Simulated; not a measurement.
Values are calculated unless marked as measured or tabulated.
The nobelium ion No88+, 14 electrons, occupied as [Ne] 3s2 3p2 (the NIST ground configuration).

Code: a radial shooting solver on a logarithmic mesh with Libxc functionals. Model: scalar-relativistic Kohn-Sham, SCAN, spin-polarised, spherical densities, finite nucleus; open shells are filled with parallel spins first (spin-orbit coupling, left out, can overturn this in heavy ions); meta-GGA in the generalised Kohn-Sham scheme; Fermi nuclear charge, rms radius 5.9 fm (estimated from 0.836 A^(1/3) + 0.57 fm).

Energy parts (eV):
| part | energy |
|---|---|
| total | -687855.99 |
| kinetic | 910002.38 |
| electron-nucleus | -1637191.68 |
| Hartree | 45953.35 |
| exchange-correlation | -6620.03 |

Orbitals (lengths in bohr, moments of r in powers of bohr; <r^-3> diverges for s and p1/2; r(90%) holds 90 % of the orbital's charge):
orbital  occ.  eigenvalue (eV)       <r^4>  <r^-3>  r(90%)
1s up       1        -159210.7   1.103e-07       -  0.0218
1s down     1        -159196.9   1.103e-07       -  0.0218
2s up       1        -38029.53  0.00001364       -  0.0757
2s down     1        -38019.79  0.00001363       -  0.0757
2p up       3        -32066.17  0.00001372   76660  0.0757
2p down     3        -32051.72  0.00001370   76630  0.0757
3s up       1        -15269.28   0.0003841       -   0.173
3s down     1        -15213.72   0.0003849       -   0.174
3p up       2        -13559.91   0.0004576   22800   0.182

The highest occupied level is 3p up at -13559.9 eV. For comparison, the ionisation energy in NIST's Atomic Spectra Database is 15000 eV (theoretical). In exact Kohn-Sham theory the highest level is minus the ionisation energy, but local and semilocal functionals leave it too shallow, through self-interaction and a potential that decays too fast; potentials with the right tail come closer. Spin moment in Bohr magnetons: 2.

Empty levels of this run are not shown, since the potential may be unsettled where no density lies.

Cost: the run behind this took 0.17 s of wall time on one thread (processor not recorded).
